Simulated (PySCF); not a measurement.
These 10 structures share the formula C5H10O2. Method used: PBE0-D3(BJ)/def2-SVP geometry optimisation, gas phase (PySCF 2.14.0). One conformer each; no zero-point energy, no entropy. No frequencies were run at this level. Point groups hold within 0.08 Å.

**Question.** Rank from lowest to highest electronic energy at this level (kJ/mol).
A. `[CH3:1][CH2:2][CH2:3][CH2:4][C:5](=[O:6])[OH:7]` with C1–C2–C3–C4 180°, C2–C3–C4–C5 -178°, C3–C4–C5–O6 5°, C4–C5–O7–H -179°
B. `[CH3:1][C:2](=[O:3])[O:4][CH:5]([CH3:6])[CH3:7]` with C1–C2–O4–C5 180°, C2–O4–C5–C6 154°
C. `[CH3:1][CH2:2][O:3][CH2:4][CH2:5][CH:6]=[O:7]` with C1–C2–O3–C4 -179°, C2–O3–C4–C5 180°, O3–C4–C5–C6 179°, C4–C5–C6–O7 0°
D. `[OH:1][CH2:2][C@@H:3]1[CH2:4][CH2:5][CH2:6][O:7]1` with H–O1–C2–C3 -47°, O1–C2–C3–C4 172°, C2–C3–C4–C5 -139°, C3–C4–C5–C6 34°, C4–C5–C6–O7 -37°, C5–C6–O7–C3 26° (tetrahydrofurfuryl alcohol)
E. `[CH3:1][CH:2]([CH3:3])[CH2:4][O:5][CH:6]=[O:7]` with C1–C2–C4–O5 -58°, C2–C4–O5–C6 -85°, C4–O5–C6–O7 0° (isobutyl formate)
F. `[CH3:1][CH2:2][CH2:3][O:4][C:5]([CH3:6])=[O:7]` with C1–C2–C3–O4 176°, C2–C3–O4–C5 84°, C3–O4–C5–C6 179°
G. `[CH3:1][CH:2]([CH3:3])[CH2:4][C:5](=[O:6])[OH:7]` with C1–C2–C4–C5 68°, C2–C4–C5–O6 15°, C4–C5–O7–H -178°
H. `[CH3:1][C:2]([CH3:3])([CH3:4])[C:5](=[O:6])[OH:7]` with C2–C5–O7–H 180°
I. `[CH3:1][CH2:2][CH2:3][CH2:4][O:5][CH:6]=[O:7]` with C1–C2–C3–C4 180°, C2–C3–C4–O5 180°, C3–C4–O5–C6 -179°, C4–O5–C6–O7 0° (butyl formate)
J. `[CH3:1][C@H:2]1[CH2:3][CH2:4][O:5][CH2:6][O:7]1` with C1–C2–C3–C4 172°, C2–C3–C4–O5 -53°, C3–C4–O5–C6 56°, C4–O5–C6–O7 -61°

**Answer.** H (0.0), G (1.2), A (5.8), B (23.5), F (37.6), E (61.6), I (68.5), J (110.5), D (118.7), C (157.4).

As drawn, the lowest has an O–H bond, a C(=O)–O unit and a quaternary carbon, which the highest lacks. Neighbours about 10 kJ/mol apart or less (CC(C)(C)C(=O)O and CC(C)CC(=O)O; CC(C)CC(=O)O and CCCCC(=O)O; CC(C)COC=O and CCCCOC=O; C[C@H]1CCOCO1 and OC[C@@H]1CCCO1) can change places with a better method, another conformer or zero-point energy.

```
        SMILES      E (Eh)  E rel (kJ/mol)  dipole (D)  point group        A, B, C (MHz)
CC(C)(C)C(=O)O  -346.39288             0.0        1.60            –     3336, 2389, 2004
  CC(C)CC(=O)O  -346.39244             1.2        1.38           C1     4965, 1536, 1358
    CCCCC(=O)O  -346.39066             5.8        1.49      near Cs    8041, 1055, 954.8
  CC(=O)OC(C)C  -346.38392            23.5        1.86           C1     4767, 1704, 1477
    CCCOC(C)=O  -346.37856            37.6        1.70           C1     6926, 1304, 1208
    CC(C)COC=O  -346.36941            61.6        1.76           C1     4675, 1605, 1424
      CCCCOC=O  -346.36678            68.5        2.14           Cs  11437, 929.6, 878.5
 C[C@H]1CCOCO1  -346.35078           110.5        1.93           C1     4861, 2396, 1754
OC[C@@H]1CCCO1  -346.34768           118.7        2.98           C1     5733, 1907, 1570
      CCOCCC=O  -346.33294           157.4        1.65           Cs  10917, 956.5, 899.2
```

Run times: 10 timed runs behind this (PBE0-D3(BJ)/def2-SVP geometry optimisation; inputs of 17 atoms) took 32 s to 1.9 min of wall time each (median 68 s), on one thread of AMD EPYC 7R43 (where recorded). Some hosts were shared with other jobs, which can slow a run.
